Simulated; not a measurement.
Ionisation ladder of curium, from Cm2+ to Cm4+. Each ion is in the ground configuration listed by NIST, and IE = E(next ion) - E(this ion). Method: scalar-relativistic Kohn-Sham, SCAN, spin-polarised, spherical densities, finite nucleus; open shells are filled with parallel spins first (spin-orbit coupling, left out, can overturn this in heavy ions); meta-GGA in the generalised Kohn-Sham scheme; Fermi nuclear charge, rms radius 5.8153 fm; computed with a radial shooting solver on a logarithmic mesh with Libxc functionals.

| species | configuration | E (hartree) | IE, Delta-SCF (eV) | -e(HOMO) (eV) | HOMO | <r> HOMO (bohr) | IE, NIST (eV) | kind | error (eV) |
|---|---|---|---|---|---|---|---|---|---|
| Cm2+ | [Rn] 5f8 | -31203.5202 | 20.667 | 14.247 | 5f down | 1.30 | 20.1 | semi-emp. | +0.567 |
| Cm3+ | [Rn] 5f7 | -31202.7607 | 39.935 | 32.286 | 5f up | 1.19 | 37.7 | semi-emp. | +2.235 |
| Cm4+ | [Rn] 5f6 | -31201.2932 | 55.944 | 47.690 | 5f up | 1.14 | 51 | theory | +4.944 |

Reference values: NIST Atomic Spectra Database (exp. = measured, semi-emp. = semi-empirical, theory = theoretical value adopted there). The ionisation energy per charge of the ion left behind rises most, in proportion, at Cm3+ ([Rn] 5f7), from 6.889 to 9.984 eV. Open shells are spherical and high-spin; term and fine-structure splittings are not resolved. Spin-orbit splitting is averaged out at the scalar-relativistic level.

Timing: 4 timed runs behind this needed 0.33 to 0.35 s of wall time each, on one thread (processor not recorded).
